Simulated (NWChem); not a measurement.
System: GaH$_{3}$O$_{2}$F$_{2}$; SMILES of its parts O.[Ga]([F])([OH])[F]

Input file for NWChem:

```
start job
memory heap 200 mb stack 900 mb global 1100 mb
geometry units angstroms noautoz
  Ga     0.133243     0.191161     0.127518
  F      1.279622    -0.767234     1.086745
  F      0.705736     1.715069    -0.556029
  O     -1.638076    -0.094610     0.403291
  H     -2.162221     0.723824     0.336849
  O      0.040990    -1.289409    -1.354514
  H     -0.911525    -1.483786    -1.182482
  H      0.538915    -2.035463    -0.956755
end
basis spherical
  * library def2-svp
end
dft
  xc hfexch
  iterations 150
  vectors input atomic output neutral.movecs
end
task dft energy
charge 1
dft
  odft
  mult 2
  vectors input atomic output cation.movecs
end
task dft energy
```

Parts of the log:

```
             Northwest Computational Chemistry Package (NWChem) 7.3.0
             --------------------------------------------------------

 C1  symmetry detected

                             Geometry "geometry" -> ""
                             -------------------------

 Output coordinates in angstroms (scale by  1.889725989 to convert to a.u.)

  No.       Tag          Charge          X              Y              Z
 ---- ---------------- ---------- -------------- -------------- --------------
    1 Ga                  31.0000     0.01318721     0.18941125     0.13189363
    2 F                    9.0000     1.64821742    -0.28875364     0.63274968
    3 F                    9.0000    -0.19050745     1.78612889    -0.59355905
    4 O                    8.0000    -1.38749701    -0.65955184     0.91460189
    5 H                    1.0000    -2.14609956    -0.06690299     1.06382066
    6 O                    8.0000    -0.03630507    -1.29919685    -1.34411905
    7 H                    1.0000    -0.76874324    -1.79302722    -0.90329240
    8 H                    1.0000     0.77706634    -1.81820620    -1.16580934

 Effective nuclear repulsion energy (a.u.)     425.7195882292

  xc_inp: hfexch multiplicative factor not found.

                                 NWChem DFT Module
                                 -----------------

 Summary of "ao basis" -> "ao basis" (spherical)
 ------------------------------------------------------------------------------
       Tag                 Description            Shells   Functions and Types
 ---------------- ------------------------------  ------  ---------------------
 Ga                         def2-svp                12       32   5s4p3d
 F                          def2-svp                 6       14   3s2p1d
 O                          def2-svp                 6       14   3s2p1d
 H                          def2-svp                 3        5   2s1p

            General Information
            -------------------
          SCF calculation type: DFT
          Wavefunction type:  closed shell.
          No. of atoms     :     8
          No. of electrons :    68
           Alpha electrons :    34
            Beta electrons :    34
          Charge           :     0
          Spin multiplicity:     1
          Use of symmetry is: off; symmetry adaption is: off
          Maximum number of iterations: 150
          AO basis - number of functions:   103
                     number of shells:    45
          Convergence on energy requested:  1.00D-06
          Convergence on density requested:  1.00D-05
          Convergence on gradient requested:  5.00D-04

              XC Information
              --------------
                     Hartree-Fock (Exact) Exchange  1.000

      Superposition of Atomic Density Guess
      -------------------------------------

 Sum of atomic energies:       -2272.44102855

      Non-variational initial energy
      ------------------------------

 Total energy =   -2272.970034
 1-e energy   =   -4019.379759
 2-e energy   =    1320.690136
 HOMO         =      -0.472063
 LUMO         =      -0.061264

   convergence    iter        energy       DeltaE   RMS-Dens  Diis-err
 ---------------- ----- ----------------- --------- --------- ---------
 d= 0,ls=0.0,diis     1  -2273.0799233648 -2.70D+03  8.18D-03  1.30D+00
 d= 0,ls=0.0,diis     2  -2273.1698062946 -8.99D-02  3.04D-03  5.10D-01
 d= 0,ls=0.0,diis     3  -2273.2103764608 -4.06D-02  5.27D-04  5.63D-03
 d= 0,ls=0.0,diis     4  -2273.2111348648 -7.58D-04  1.69D-04  6.21D-04
 d= 0,ls=0.0,diis     5  -2273.2112109203 -7.61D-05  5.44D-05  6.16D-05
  Resetting Diis
 d= 0,ls=0.0,diis     6  -2273.2112197106 -8.79D-06  2.48D-05  3.22D-06
 d= 0,ls=0.0,diis     7  -2273.2112208650 -1.15D-06  3.59D-06  1.79D-07
 d= 0,ls=0.0,diis     8  -2273.2112209044 -3.94D-08  1.66D-06  4.55D-08

         Total DFT energy =    -2273.211220904406
      One electron energy =    -4022.451768732276
           Coulomb energy =     1434.959958328954
    Exchange-Corr. energy =     -111.438998730264
 Nuclear repulsion energy =      425.719588229180

 Numeric. integr. density =        0.000000000000

                       DFT Final Molecular Orbital Analysis
                       ------------------------------------

 Vector   32  Occ=2.000000D+00  E=-5.851393D-01
              MO Center=  7.8D-01,  6.3D-01,  7.0D-02, r^2= 2.8D+00
   Bfn.  Coefficient  Atom+Function         Bfn.  Coefficient  Atom+Function
  ----- ------------  ---------------      ----- ------------  ---------------
    37      0.456049  2 F  py                50     -0.396375  3 F  px
    40     -0.338803  2 F  py                53      0.295450  3 F  px
    52     -0.148137  3 F  pz                38     -0.141860  2 F  pz
    51      0.115622  3 F  py                55      0.106873  3 F  pz
    41      0.102799  2 F  pz                22      0.084554  1 Ga d  2

 Vector   33  Occ=2.000000D+00  E=-5.207690D-01
              MO Center= -1.2D+00, -4.4D-01,  7.4D-01, r^2= 1.8D+00
   Bfn.  Coefficient  Atom+Function         Bfn.  Coefficient  Atom+Function
  ----- ------------  ---------------      ----- ------------  ---------------
    65      0.474853  4 O  py                68      0.371254  4 O  py
    64      0.210270  4 O  px                67      0.164293  4 O  px
    66     -0.155951  4 O  pz                 4      0.131708  1 Ga s
    51     -0.124291  3 F  py                69     -0.117134  4 O  pz
    52      0.115698  3 F  pz                12     -0.109471  1 Ga px

[...]
```

Level: Hartree-Fock/def2-SVP, vertical spin-unrestricted ions. The geometry was optimised at PBE-D3(BJ)/def2-SVP.
